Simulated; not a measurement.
The palladium ion Pd2+, 44 electrons, occupied as [Ar] 3d10 4s2 4p5 4d9 (not the ground configuration). Calculated with a radial shooting solver on a logarithmic mesh with Libxc functionals: Dirac Kohn-Sham, BP86, spin-unpolarised, spherical densities, finite nucleus; open shells fill j = l - 1/2 first; Fermi nuclear charge, rms radius 4.5318 fm.

Spin-orbit splittings of the eigenvalues, e(l+1/2) - e(l-1/2), with zeta = 2 splitting/(2l+1) and mean radii in bohr:

| shell | occ. | splitting (eV) | zeta (eV) | <r> j=l-1/2 | <r> j=l+1/2 |
|---|---|---|---|---|---|
| 2p | 6 | 159.5 | 106.3 | 0.1171 | 0.1221 |
| 3p | 6 | 27.80 | 18.53 | 0.3711 | 0.3819 |
| 3d | 10 | 5.543 | 2.217 | 0.3555 | 0.3590 |
| 4p | 5 | 4.570 | 3.047 | 1.008 | 1.038 |
| 4d | 9 | 0.5442 | 0.2177 | 1.344 | 1.360 |
| 5p | 0 | 0.4438 | 0.2959 | 3.041 | 3.123 |

Cost: the run behind this took 0.15 s (wall time) on one thread (processor not recorded).
